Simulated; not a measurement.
Reaction (ligand exchange at a Mg–S bond): `C[S][Mg][SH]` + NH₃ → `C[S][Mg][NH2]` + H₂S

Isolated molecules relaxed with PBE0-D4/def2-TZVP; ΔE leaves out vibrations. CCSD(T)/CBS adds triple-zeta CCSD(T) − MP2 to the extrapolated MP2 energy (def2 sets, frozen cores). This one scheme is used for every species. DFT in def2-TZVPP. B3LYP here is the variant with VWN-RPA as its local correlation; programs differ in this. For Mg outer-core shells are correlated without core-valence functions, which leaves a few kJ/mol of doubt a bond. Each species was taken in one conformer, which may not be the lowest.

```json
{"level": "PBE0-D4", "ΔE (kJ/mol)": "82.9", "difference from CCSD(T)/CBS": "6.0"}
{"level": "B3LYP-D4", "ΔE (kJ/mol)": "75.4", "difference from CCSD(T)/CBS": "-1.5"}
{"level": "ωB97X-V", "ΔE (kJ/mol)": "76.1", "difference from CCSD(T)/CBS": "-0.8"}
{"level": "ωB97M-V", "ΔE (kJ/mol)": "76.1", "difference from CCSD(T)/CBS": "-0.8"}
{"level": "B2PLYP", "ΔE (kJ/mol)": "74.8", "difference from CCSD(T)/CBS": "-2.1"}
{"level": "PBE", "ΔE (kJ/mol)": "79.2", "difference from CCSD(T)/CBS": "2.3"}
{"level": "r2SCAN", "ΔE (kJ/mol)": "79.8", "difference from CCSD(T)/CBS": "2.9"}
{"level": "B3LYP", "ΔE (kJ/mol)": "74.9", "difference from CCSD(T)/CBS": "-2.0"}
{"level": "HF/def2-TZVPP", "ΔE (kJ/mol)": "83.7", "difference from CCSD(T)/CBS": "6.8"}
{"level": "MP2/def2-TZVPP", "ΔE (kJ/mol)": "75.0", "difference from CCSD(T)/CBS": "-1.9"}
{"level": "SCS-MP2/def2-TZVPP", "ΔE (kJ/mol)": "72.5", "difference from CCSD(T)/CBS": "-4.4"}
{"level": "CCSD(T)/def2-TZVPP", "ΔE (kJ/mol)": "74.6", "difference from CCSD(T)/CBS": "-2.3"}
{"level": "HF/def2-QZVPP", "ΔE (kJ/mol)": "82.9", "difference from CCSD(T)/CBS": "6.0"}
{"level": "SCS-MP2/def2-QZVPP", "ΔE (kJ/mol)": "73.7", "difference from CCSD(T)/CBS": "-3.2"}
{"level": "HF/CBS(def2)", "ΔE (kJ/mol)": "82.8", "difference from CCSD(T)/CBS": "5.9"}
{"level": "MP2/CBS(def2)", "ΔE (kJ/mol)": "77.3", "difference from CCSD(T)/CBS": "0.4"}
{"level": "CCSD(T)/CBS", "ΔE (kJ/mol)": "76.9", "difference from CCSD(T)/CBS": "0"}
```

Largest T1 diagnostic among the species: 0.009.

From PBE to PBE0 (25 % exact exchange), in def2-TZVPP and without D4, ΔE moves by +3.4 kJ/mol. In def2-TZVPP, CCSD(T) changes the Hartree–Fock value by −9.1 kJ/mol (the triples alone add +0.4 kJ/mol) and MP2 changes it by −8.7 kJ/mol.

CCSD(T)/CBS has its own doubt, a few kJ/mol and more with outer-core shells, so smaller differences from it don't rank the levels.

Wall times of runs on species here (3 to 9 atoms): B97M-V/def2-TZVPP single point (3 runs), 0.55 to 11 s each on 2 threads; CCSD(T)/def2-TZVPP single point (4 runs), 0.3 s to 2.1 min each on 2 threads, plus one NVIDIA H100 GPU for one of the runs; wB97X-V/def2-TZVPP single point (4 runs), 0.45 to 9.5 s each on 2 threads; wB97M-V/def2-TZVPP single point (4 runs), 0.7 to 15 s each on 2 threads; CCSD(T)/def2-QZVPP single point (3 runs), 8 to 11 s each on 2 threads, plus one NVIDIA H100 GPU for one of the runs; MP2/def2-QZVPP single point, 20 s on 2 threads. The processor was AMD EPYC 7R13 (where recorded). Some hosts and some GPUs were shared, and the program was a development build.
